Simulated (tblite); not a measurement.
Compound: C4H7GaO2.
Numbering: `[CH3:1][Ga@@H-:2]1[O:3][CH:4]=[CH:5][CH:6]=[O+:7]1` (hydrogens: H8, H9, H10 on C1; H11 on Ga2; H12 on C4; H13 on C5; H14 on C6)
Bond orders are those of one Lewis drawing.

Computed with GFN2-xTB (tblite), gas phase: L-BFGS steps from a force-field or distance-geometry start until the largest atomic force falls under 0.01 eV/Å.

Step 14: E = -584.6622 eV
```
atom  x, y, z in Å  |  force x, y, z in eV/Å
C1     -2.4325   -0.0503    0.6154   -0.054   0.017   0.039
Ga2    -1.0150   -0.6350   -0.7018    0.018   0.027   0.034
O3      0.5521   -1.3669    0.2618   -0.076  -0.047   0.025
C4      1.6478   -0.8069    0.5466   -0.096  -0.006  -0.052
C5      2.0728    0.4326    0.0913   -0.067  -0.003  -0.032
C6      1.2844    1.1950   -0.7620    0.038   0.019   0.009
O7      0.1399    0.8999   -1.2015   -0.112  -0.079   0.025
H8     -3.1844    0.5761    0.1309   -0.018  -0.018  -0.012
H9     -2.9537   -0.9015    1.0592    0.003  -0.002  -0.038
H10    -2.0053    0.5329    1.4365    0.091  -0.010  -0.036
H11    -1.1422   -1.4660   -1.9999    0.074   0.014   0.028
H12     2.3149   -1.3716    1.2109    0.058  -0.015   0.015
H13     3.0343    0.8038    0.3946    0.063   0.035   0.008
H14     1.6861    2.1573   -1.1041    0.078   0.067  -0.012
```

Step 15: E = -584.6639 eV
```
atom  x, y, z in Å  |  force x, y, z in eV/Å
C1     -2.4350   -0.0515    0.6142   -0.054   0.029   0.049
Ga2    -1.0180   -0.6331   -0.7014    0.047   0.020   0.037
O3      0.5511   -1.3685    0.2623   -0.043  -0.011   0.033
C4      1.6471   -0.8077    0.5460   -0.081  -0.002  -0.053
C5      2.0731    0.4330    0.0892   -0.052  -0.023   0.000
C6      1.2839    1.1959   -0.7638    0.031   0.011   0.012
O7      0.1381    0.8981   -1.2020   -0.035  -0.036   0.049
H8     -3.1877    0.5764    0.1340   -0.022  -0.004  -0.024
H9     -2.9571   -0.8996    1.0612    0.005  -0.023  -0.032
H10    -2.0011    0.5306    1.4321    0.085   0.001  -0.018
H11    -1.1334   -1.4637   -1.9962    0.061  -0.007  -0.006
H12     2.3154   -1.3739    1.2110    0.027   0.022  -0.019
H13     3.0362    0.8034    0.3968   -0.008   0.015  -0.027
H14     1.6868    2.1601   -1.1056    0.039   0.010  -0.001
```

Step 16: E = -584.6649 eV
```
atom  x, y, z in Å  |  force x, y, z in eV/Å
C1     -2.4372   -0.0516    0.6143   -0.030   0.026   0.031
Ga2    -1.0185   -0.6313   -0.7002    0.036   0.008   0.030
O3      0.5495   -1.3697    0.2633   -0.040  -0.003   0.032
C4      1.6452   -0.8085    0.5449   -0.020   0.005  -0.020
C5      2.0725    0.4328    0.0881   -0.032  -0.016   0.010
C6      1.2835    1.1967   -0.7649    0.022  -0.002   0.019
O7      0.1365    0.8966   -1.2012    0.021   0.004   0.056
H8     -3.1899    0.5764    0.1351   -0.023   0.007  -0.021
H9     -2.9588   -0.8993    1.0617    0.003  -0.030  -0.020
H10    -1.9969    0.5294    1.4292    0.067   0.008  -0.004
H11    -1.1276   -1.4624   -1.9939    0.055  -0.015  -0.018
H12     2.3163   -1.3747    1.2105   -0.008   0.046  -0.052
H13     3.0369    0.8034    0.3975   -0.060  -0.008  -0.047
H14     1.6879    2.1619   -1.1066    0.008  -0.030   0.005
```

Step 17: E = -584.6658 eV
```
atom  x, y, z in Å  |  force x, y, z in eV/Å
C1     -2.4396   -0.0513    0.6149    0.003   0.016   0.002
Ga2    -1.0178   -0.6295   -0.6985    0.009  -0.007   0.016
O3      0.5471   -1.3709    0.2649   -0.017   0.009   0.036
C4      1.6431   -0.8093    0.5436    0.009   0.004   0.006
C5      2.0713    0.4324    0.0873   -0.005  -0.012   0.021
C6      1.2836    1.1972   -0.7654   -0.007  -0.005   0.014
O7      0.1353    0.8955   -1.1994    0.056   0.040   0.053
H8     -3.1923    0.5767    0.1355   -0.018   0.013  -0.009
H9     -2.9601   -0.8997    1.0616    0.004  -0.025  -0.008
H10    -1.9919    0.5285    1.4266    0.038   0.010   0.005
H11    -1.1216   -1.4616   -1.9923    0.050  -0.015  -0.020
H12     2.3169   -1.3744    1.2091   -0.030   0.052  -0.068
H13     3.0363    0.8031    0.3973   -0.082  -0.024  -0.054
H14     1.6890    2.1628   -1.1074   -0.012  -0.056   0.008
```

Q: Estimate the geometry and energy of step 18. (The exact step hangs on the optimiser's Hessian estimate; all steps are aligned on step 17, rigid shifts and turns removed.)

A: E = -584.6667 eV, largest force 0.085 eV/Å
```
atom  x, y, z in Å  |  force x, y, z in eV/Å
C1     -2.4421   -0.0506    0.6155    0.030   0.003  -0.025
Ga2    -1.0172   -0.6279   -0.6965   -0.017  -0.023  -0.002
O3      0.5445   -1.3718    0.2673   -0.016   0.013   0.032
C4      1.6409   -0.8099    0.5423    0.032   0.004   0.031
C5      2.0696    0.4317    0.0868    0.011  -0.002   0.019
C6      1.2839    1.1977   -0.7654   -0.028  -0.009   0.013
O7      0.1349    0.8951   -1.1966    0.048   0.062   0.034
H8     -3.1950    0.5771    0.1358   -0.006   0.016   0.008
H9     -2.9614   -0.9004    1.0613    0.010  -0.009   0.002
H10    -1.9860    0.5277    1.4240    0.002   0.008   0.008
H11    -1.1143   -1.4610   -1.9909    0.046  -0.012  -0.017
H12     2.3172   -1.3733    1.2065   -0.032   0.038  -0.064
H13     3.0344    0.8024    0.3960   -0.064  -0.030  -0.045
H14     1.6900    2.1628   -1.1081   -0.018  -0.059   0.006
```

The energy changes by -0.0009 eV. The first-order estimate −F·Δx gives -0.0013 eV and the mean of the old and new forces, exact on a quadratic surface, -0.0009 eV. The step makes an angle of 60° with the force vector and moves no atom by more than 0.007 Å.
